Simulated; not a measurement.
The numbers below are computed, except where a source is named.
Ionisation ladder of gadolinium, from Gd XXII to Gd XXVI. Each ion is in the ground configuration listed by NIST, and IE = E(next ion) - E(this ion). Code: a radial shooting solver on a logarithmic mesh with Libxc functionals. Model: scalar-relativistic Kohn-Sham, r2SCAN, spin-unpolarised, spherical densities, finite nucleus; meta-GGA in the generalised Kohn-Sham scheme; Fermi nuclear charge, rms radius 5.1569 fm.

Gd XXII: configuration [Kr] 4d7; E (hartree) -11095.3777; IE, Delta-SCF (eV) 685.71; <r> HOMO (bohr) 0.564; IE, NIST (eV) 680; kind theory; error (eV) +5.7
Gd XXIII: configuration [Kr] 4d6; E (hartree) -11070.1782; IE, Delta-SCF (eV) 725.39; <r> HOMO (bohr) 0.558; IE, NIST (eV) 719; kind theory; error (eV) +6.4
Gd XXIV: configuration [Kr] 4d5; E (hartree) -11043.5205; IE, Delta-SCF (eV) 765.66; <r> HOMO (bohr) 0.552; IE, NIST (eV) 761; kind theory; error (eV) +4.7
Gd XXV: configuration [Kr] 4d4; E (hartree) -11015.3832; IE, Delta-SCF (eV) 806.50; <r> HOMO (bohr) 0.546; IE, NIST (eV) 810; kind theory; error (eV) -3.5
Gd XXVI: configuration [Kr] 4d3; E (hartree) -10985.7450; IE, Delta-SCF (eV) 847.90; <r> HOMO (bohr) 0.540; IE, NIST (eV) 851; kind theory; error (eV) -3.1

Reference values: NIST Atomic Spectra Database (exp. = measured, semi-emp. = semi-empirical, theory = theoretical value adopted there). The ionisation energy per charge of the ion left behind rises most, in proportion, at Gd XXIII ([Kr] 4d6), from 31.169 to 31.539 eV. Spin polarisation and multiplet splitting are left out, so open shells lie too high by an amount that depends on their filling. Spin-orbit splitting is averaged out at the scalar-relativistic level.

Beside tabulated values, note that spin-unpolarised runs miss the spin-polarisation part of the exchange energy of open shells.

Run times: 6 timed runs behind this took 0.09 to 3.8 s of wall time each (median 0.1 s), on one thread (processor not recorded).
